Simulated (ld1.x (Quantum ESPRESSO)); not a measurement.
# Pseudopotential generation for Sb (Z = 51): PAW, Wu–Cohen, scalar-relativistic.

ld1.x (Quantum ESPRESSO) 7.5 was run on this input:

```
&input
   title='Sb', zed=51., rel=1, dft='WC', iswitch=3,
   config='[Kr] 4d10 5s2 5p3',
   nld=2, rlderiv=2.75, eminld=-3.0, emaxld=5.0, deld=0.02
 /
 &inputp
   pseudotype=3, lpaw=.true., tm=.true., lloc=-2, rcloc=2.50,
   nlcc=.true.,
   which_augfun='PSQ', rmatch_augfun_nc=.true.,
   file_pseudopw='Sb.UPF', file_wfcaegen='ae.wfc', file_wfcncgen='nc.wfc', file_beta='beta', file_chi='chi', file_wfcusgen='us.wfc'
 /
4
5S  1  0   2.00   0.00  2.00  2.30  0.0
5S  1  0   0.00  -0.65  2.00  2.30  0.0
5P  2  1   3.00   0.00  2.20  2.55  0.0
5P  2  1   0.00   1.40  2.20  2.55  0.0
 &test
   configts(1)='5s2 5p3'
 /
```

Command:

```bash
ld1.x < Sb.in > Sb.out
```

Resulting log (shortened: banner, matrices, multipoles, cross overlaps and the repeated all-electron block are left out):

```
Program LD1 v.7.5
     --------------------------- All-electron run ----------------------------

     Sb
     scalar relativistic calculation

     atomic number is 51.00
     dft =WC   lsd =0 sic =0 latt =0  beta=0.20 tr2=1.0E-14
     Exchange-correlation= WC
                           (   1   4  11   4   0   0   0)
     mesh =1243 r(mesh) =  98.80758 a.u. xmin = -7.00 dx = 0.01250
     1 Ry =  13.60569312 eV, c = 137.03599908

     n l     nl                  e(Ry)          e(Ha)          e(eV)
     1 0     1S 1( 2.00)     -2227.1406     -1113.5703    -30301.7916
     2 0     2S 1( 2.00)      -338.8991      -169.4495     -4610.9565
     2 1     2P 1( 6.00)      -304.3034      -152.1517     -4140.2580
     3 0     3S 1( 2.00)       -66.4262       -33.2131      -903.7747
     3 1     3P 1( 6.00)       -55.1475       -27.5738      -750.3201
     4 0     4S 1( 2.00)       -10.9267        -5.4633      -148.6653
     4 1     4P 1( 6.00)        -7.4716        -3.7358      -101.6560
     3 2     3D 1(10.00)       -37.9163       -18.9582      -515.8780
     4 2     4D 1(10.00)        -2.4572        -1.2286       -33.4314
     5 0     5S 1( 2.00)        -0.9472        -0.4736       -12.8877
     5 1     5P 1( 3.00)        -0.3561        -0.1780        -4.8444

     final scf error:  8.6E-15 reached in  25 iterations

     Etot =  -12961.383834 Ry,   -6480.691917 Ha, -176348.610899 eV

     Ekin =   13556.193520 Ry,    6778.096760 Ha,  184441.408954 eV
     Encl =  -31350.191454 Ry,  -15675.095727 Ha, -426541.084270 eV
     Eh   =    5171.289588 Ry,    2585.644794 Ha,   70358.979189 eV
     Exc  =    -338.675489 Ry,    -169.337745 Ha,   -4607.914772 eV

     normalization and overlap integrals

     s(1S/1S) =  1.000000  <r> =   0.0284  <r2> =    0.0011  r(max) =   0.0184
     s(2S/2S) =  1.000000  <r> =   0.1226  <r2> =    0.0177  r(max) =   0.1034
     s(2P/2P) =  1.000000  <r> =   0.1071  <r2> =    0.0140  r(max) =   0.0826
     s(3S/3S) =  1.000000  <r> =   0.3307  <r2> =    0.1250  r(max) =   0.2991
     s(3P/3P) =  1.000000  <r> =   0.3289  <r2> =    0.1255  r(max) =   0.2918
     s(4S/4S) =  1.000000  <r> =   0.7907  <r2> =    0.7071  r(max) =   0.7266
     s(4P/4P) =  1.000000  <r> =   0.8523  <r2> =    0.8294  r(max) =   0.7639
     s(3D/3D) =  1.000000  <r> =   0.3055  <r2> =    0.1107  r(max) =   0.2449
     s(4D/4D) =  1.000000  <r> =   1.0310  <r2> =    1.2573  r(max) =   0.8442
     s(5S/5S) =  1.000000  <r> =   2.2226  <r2> =    5.6256  r(max) =   1.9025
     s(5P/5P) =  1.000000  <r> =   2.8993  <r2> =    9.7866  r(max) =   2.3237

     ------------------------ End of All-electron run ------------------------

     --------------------- Generating PAW atomic setup --------------------

      Generating local potential from pseudized AE potential:
      Matching radius rcloc =   2.5000
      Enforcing V''(0)=0 (lloc=-2)

      Local pseudo, rcloc= 2.505 Estimated cut-off energy=     5.09 Ry

      Computing core charge for nlcc:

       r > 1.62 : true rho core
       r < 1.62 : rho core = a sin(br)/r    a=   4.80  b=   1.67

      Integrated core pseudo-charge :   5.99
      Wfc-us  5S rcutus= 2.324  Estimated cut-off energy=     8.87 Ry
      Wfc-us  5S rcutus= 2.324  Estimated cut-off energy=     9.51 Ry
      Wfc-us  5P rcutus= 2.568  Estimated cut-off energy=    11.55 Ry
      Wfc-us  5P rcutus= 2.568  Estimated cut-off energy=    17.21 Ry

     Required augmentation: PSQ   radius:    2.550000

     Q pseudized with Bessel functions
     Expected ecutrho=      58.2361 due to l1=  1   l2=  1

     Estimated PAW energy = -345.806088 Ryd

     ------------------- End of pseudopotential generation -------------------

     Computing logarithmic derivative in   2.75094
     Computing logarithmic derivative in   2.75094
     Computing the partial wave expansion
     R is outside the sphere for l=    0 j= 0.00
     R is outside the sphere for l=    0 j= 0.00
     R is outside the sphere for l=    1 j= 0.00
     R is outside the sphere for l=    1 j= 0.00

     ---------------------- Testing the pseudopotential ----------------------

     Sb
     scalar relativistic calculation

     atomic number is 51.00   valence charge is  5.00
     dft = SLA  PW   WCX  PBC   lsd =0 sic =0 latt =0  beta=0.20 tr2=1.0E-14
     mesh =1243 r(mesh) =  98.80758 xmin = -7.00 dx = 0.01250

     n l     nl             e AE (Ry)        e PS (Ry)    De AE-PS (Ry)
     1 0     5S   1( 2.00)       -0.94723       -0.94723        0.00000
     2 1     5P   1( 3.00)       -0.35606       -0.35606        0.00000

     eps = 5.1E-16  iter =  3

     Etot =  -12961.383834 Ry,   -6480.691917 Ha, -176348.610899 eV
     Etotps =  -345.806093 Ry,    -172.903047 Ha,   -4704.931582 eV

     Ekin =      24.392768 Ry,      12.196384 Ha,     331.880514 eV
     Encl =     -40.153954 Ry,     -20.076977 Ha,    -546.322371 eV
     Ehrt =       8.630580 Ry,       4.315290 Ha,     117.425024 eV
     Ecxc =    -338.675487 Ry,    -169.337744 Ha,   -4607.914749 eV
     (Ecc =      -6.324058 Ry,      -3.162029 Ha,     -86.043198 eV)

     ---------------------- End of pseudopotential test ----------------------
```

Generation and configuration tests took about 1.1 s on one core of a shared server CPU.
